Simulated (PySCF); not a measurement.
Species: C8H5N3.
Cartesian coordinates in Å at the GFN2-xTB level; atoms count from 1:
```
atom  x, y, z in Å
C1     2.1001   -0.9673   -0.9879
C2     1.3188   -0.1111   -0.3360
C3     1.6956    0.4000    0.9318
N4     1.9709    0.8151    1.9633
C5    -0.0319    0.3558   -0.8290
C6    -1.0988   -0.2347    0.0534
C7    -1.2268   -1.6420   -0.0102
N8    -1.3112   -2.7822   -0.0885
C9    -1.8720    0.4751    0.8936
C10   -1.7957    1.8761    0.9918
N11   -1.7489    3.0199    1.0580
H12    3.0482   -1.2810   -0.5853
H13    1.8140   -1.3757   -1.9426
H14   -0.1719    0.0196   -1.8596
H15   -0.0915    1.4468   -0.7913
H16   -2.6065   -0.0053    1.5272
```

Theory: PBE0/pcSseg-1 in PySCF (dipole) on a GFN2-xTB geometry, gas phase.

Take the most abundant isotopes and a rigid rotor. The values belong to one conformer with, in the numbering `[CH2:1]=[C:2]([C:3]#[N:4])[CH2:5]/[C:6]([C:7]#[N:8])=[CH:9]\[C:10]#[N:11]`, C1–C2–C5–C6 110°, C2–C5–C6–C7 -66°.

Task: What are A, B and C (GHz)?

Result: Ia = 393.32, Ib = 500.97, Ic = 744.53 u·Å²; 505379 MHz·u·Å²/I gives 1285, 1009 and 678.8 MHz, that is A = 1.2849, B = 1.0088, C = 0.6788 GHz.

Task: Classify the top.

Result: An asymmetric top: κ = (2 × 1009 − 1285 − 678.8)/(1285 − 678.8) = 0.09.

Task: Is it planar, by Δ = Ic − Ia − Ib?

Result: Not planar: Δ = Ic − Ia − Ib = -149.76 u·Å². For a rigid frame Δ = −2 Σ m c², so Σ m c² = 74.88 u·Å² lies off the ab plane: 9.98 from hydrogen and 64.90 from heavier atoms. The atom farthest from that plane is 1.99 Å away.

Task: Give the other two planar moments, Paa and Pbb, and the rms extents of the mass along the axes.

Result: Paa = Σ m a² = (Ib + Ic − Ia)/2 = 426.09 and Pbb = Σ m b² = (Ia + Ic − Ib)/2 = 318.44 u·Å². With the mass M = 143.05 u, the rms extents √(P/M) along a, b and c are 1.73, 1.49, 0.72 Å.

Task: Predict some low-J microwave lines.

Result: The dipole components are |μa| = 2.12 D, |μb| = 1.70 D, |μc| = 2.81 D. Intensities carry the squares of the components, which stand as 0.57 : 0.37 : 1.00 (a : b : c). Some lines, for components of 0.1 D or more:

| type | branch | J(Ka,Kc) | MHz | lower level (cm⁻¹) |
| --- | --- | --- | --- | --- |
| c | Q | 3(2,2) ← 3(1,2) | 485 | 0.380 |
| b | Q | 4(3,1) ← 4(2,2) | 1508 | 0.667 |
| a | R | 1(0,1) ← 0(0,0) | 1688 | 0.000 |
| b | Q | 3(2,2) ← 3(1,3) | 2402 | 0.316 |
| a | R | 2(1,2) ← 1(1,1) | 3045 | 0.066 |
| a | R | 3(1,3) ← 2(1,2) | 4479 | 0.167 |
| b | R | 2(2,1) ← 1(1,0) | 4534 | 0.077 |
| a | R | 3(0,3) ← 2(0,2) | 4561 | 0.163 |
| b | R | 3(2,2) ← 2(1,1) | 5891 | 0.200 |
| a | R | 4(1,3) ← 3(1,2) | 6890 | 0.380 |
| c | R | 3(3,0) ← 2(2,0) | 7251 | 0.233 |
| c | R | 4(1,3) ← 3(0,3) | 8840 | 0.315 |
| c | R | 4(2,3) ← 3(1,3) | 9012 | 0.316 |

Task: Estimate the classical rotational partition function at 50 K, 100 K and 298.15 K.

Result: Point group C1, symmetry number σ = 1; q = (√π/σ)·√((kT/h)³/(ABC)), k/h = 20836.6 MHz/K: 63500 at 50 K, 180000 at 100 K, 925000 at 298.15 K.

GFN2-xTB frequencies: not computed here. Zero-point vibration and centrifugal distortion are left out. Quadrupole hyperfine structure (14N) is left out.

Timing: the PBE0/pcSseg-1 NMR shielding run behind this (16 atoms in its input) took 31 s on one thread (processor not recorded).
